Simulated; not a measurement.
Reaction (atomization): `C=COC[SiH3]` → 3 C• + 8 H• + O• + Si•

Isolated molecules relaxed with PBE0-D4/def2-TZVP; ΔE leaves out vibrations. CBS: MP2 limit from def2 TZ/QZ plus the TZ coupled-cluster correction, frozen cores. This one scheme is used for every species, atoms too. For atomizations the MP2-based limit and the directly extrapolated one differ by several kJ/mol either way, and by 10 to 25 for some Ge, Se and Sn compounds, so smaller differences from it don't rank the levels. DFT in def2-TZVPP. HSE06 is defined as in plane-wave codes. No spin–orbit coupling; open shells (•) take unrestricted orbitals. Spin–orbit coupling would lower the free atoms: a little for C, O, Si. Each species was taken in one conformer, which may not be the lowest.

```csv
level,ΔE (eV)
r2SCAN0-D4,49.68
r2SCAN0,49.60
HSE06,50.18
MP2/def2-SVP,48.12
```

(1) What does CCSD(T)/CBS give? (An estimate is asked.)

(2) What do rigid-rotor, harmonic-oscillator terms from PBE0-D4/def2-TZVP frequencies (298.15 K, 1 bar) make of the CCSD(T)/CBS value? (Best estimate.)

Largest T1 diagnostic among the species: 0.013.

Results:

(1) Computed: +50.26 eV. The listed levels differ from it by -0.58, -0.66, -0.08, -2.14 eV.

(2) The calculation gave: ΔZPE = -2.72 eV, ΔH = +48.16 eV, ΔS = 1382 J/(mol·K), ΔG = +43.89 eV. Open shells count their whole term as degenerate.

From r2SCAN to r2SCAN0 (25 % exact exchange), in def2-TZVPP and without D4, ΔE moves by −0.72 eV: exact exchange takes away binding that semilocal exchange gives to molecules. Leaving LDA and LC-ωPBE aside and taking each functional with its dispersion term where it has one, the values, not all of them listed here, spread over 2.21 eV, from BHLYP-D4 to PBE-D4. LDA lies +6.49 eV from PBE without D4, its usual overbinding.

Wall times of runs on species here (13 atoms): PBE-D4/def2-TZVPP single point, 2.7 s; BHLYP-D4/def2-TZVPP single point, 3.1 s; PBE0-D4/def2-TZVPP single point, 4.8 s; CCSD(T)/def2-SVP single point, 6.5 s; PBE0-D4/def2-TZVP relaxation, 19 s; CCSD(T)/def2-TZVPP single point, 3.5 min. They ran on 4 threads of Arm Neoverse V2. The hosts were shared, and the program was a development build.
